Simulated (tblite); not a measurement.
Parent: `[CH:1]#[C:2][SiH2:3][PH:4][SiH2:5][CH3:6]` with C2–Si3–P4–Si5 162°, Si3–P4–Si5–C6 -163°, C3H9PSi2.

Computed geometry: GFN2-xTB, gas phase. One conformer each, not checked by frequencies here.

```tsv
coordinate of the parent	value
C1≡C2	1.203 Å
C2–Si3	1.850 Å
Si3–P4	2.238 Å
P4–Si5	2.237 Å
Si5–C6	1.898 Å
C1–C2–Si3	178.0°
C2–Si3–P4	106.7°
Si3–P4–Si5	101.4°
P4–Si5–C6	107.8°
```

Task: How does the shared frame change in `[CH3:1][SiH2:2][PH:3][SiH2:4][C:5]#[C:6][CH2:7][Cl:8]` with C1–Si2–P3–Si4 169°, Si2–P3–Si4–C5 -168°, C4H10ClPSi2? Atoms pair as C1 = C6, C2 = C5, Si3 = Si4, P4 = P3, Si5 = Si2, C6 = C1 (parent first).

Result: 
| parent | relative | value in the relative | change |
| --- | --- | --- | --- |
| C1≡C2 | C6≡C5 | 1.206 Å | +0.003 |
| C2–Si3 | C5–Si4 | 1.848 Å | -0.002 |
| Si3–P4 | Si4–P3 | 2.237 Å | -0.001 |
| P4–Si5 | P3–Si2 | 2.238 Å | +0.001 |
| Si5–C6 | Si2–C1 | 1.898 Å | 0.000 |
| C1–C2–Si3 | C6–C5–Si4 | 176.1° | -1.9 |
| C2–Si3–P4 | C5–Si4–P3 | 105.6° | -1.1 |
| Si3–P4–Si5 | Si4–P3–Si2 | 101.4° | 0.0 |
| P4–Si5–C6 | P3–Si2–C1 | 107.5° | -0.3 |

No shared bond changes by more than 0.004 Å. Bonds of the relative outside the shared frame: C6–C7 1.439, C7–Cl8 1.805 Å. Point group C1 → C1.

Task: How does the shared frame change in `[CH2:1]=[C:2]([CH3:3])[C:4]#[C:5][SiH2:6][PH:7][SiH2:8][CH3:9]` with C5–Si6–P7–Si8 144°, Si6–P7–Si8–C9 74°, C6H13PSi2? Atoms pair as C1 = C4, C2 = C5, Si3 = Si6, P4 = P7, Si5 = Si8, C6 = C9 (parent first).

Result: 
```tsv
parent	relative	value in the relative	change
C1≡C2	C4≡C5	1.210 Å	+0.007
C2–Si3	C5–Si6	1.842 Å	-0.008
Si3–P4	Si6–P7	2.244 Å	+0.006
P4–Si5	P7–Si8	2.235 Å	-0.002
Si5–C6	Si8–C9	1.898 Å	0.000
C1–C2–Si3	C4–C5–Si6	175.9°	-2.1
C2–Si3–P4	C5–Si6–P7	106.2°	-0.5
Si3–P4–Si5	Si6–P7–Si8	102.1°	+0.7
P4–Si5–C6	P7–Si8–C9	108.0°	+0.2
```

Of the parent's bonds, C1–C2 and C2–Si3 change most and about equally (-0.008 to +0.007 Å). Bonds of the relative outside the shared frame: C1=C2 1.331, C2–C3 1.501, C2–C4 1.416 Å. Point group C1 → C1.

Task: How does the shared frame change in `[CH3:1][CH2:2][C:3]#[C:4][SiH2:5][PH:6][SiH2:7][CH3:8]` with C4–Si5–P6–Si7 75°, Si5–P6–Si7–C8 -79°, C5H13PSi2? Atoms pair as C1 = C3, C2 = C4, Si3 = Si5, P4 = P6, Si5 = Si7, C6 = C8 (parent first).

Result: 
| parent | relative | value in the relative | change |
| --- | --- | --- | --- |
| C1≡C2 | C3≡C4 | 1.206 Å | +0.003 |
| C2–Si3 | C4–Si5 | 1.843 Å | -0.007 |
| Si3–P4 | Si5–P6 | 2.244 Å | +0.006 |
| P4–Si5 | P6–Si7 | 2.235 Å | -0.002 |
| Si5–C6 | Si7–C8 | 1.896 Å | -0.002 |
| C1–C2–Si3 | C3–C4–Si5 | 178.3° | +0.3 |
| C2–Si3–P4 | C4–Si5–P6 | 107.6° | +0.9 |
| Si3–P4–Si5 | Si5–P6–Si7 | 102.1° | +0.7 |
| P4–Si5–C6 | P6–Si7–C8 | 107.6° | -0.2 |

Of the parent's bonds, C2–Si3 and Si3–P4 change most and about equally (-0.007 to +0.006 Å). Bonds of the relative outside the shared frame: C1–C2 1.530, C2–C3 1.449 Å. Point group C1 → C1.

Cost: 4 timed runs behind this (GFN2-xTB geometry optimisation; inputs of 15 to 22 atoms) took 0.9 to 3.8 s of wall time each, on one thread of Arm Neoverse N1 or Arm Neoverse V2. The hosts were shared, so the times are rough.
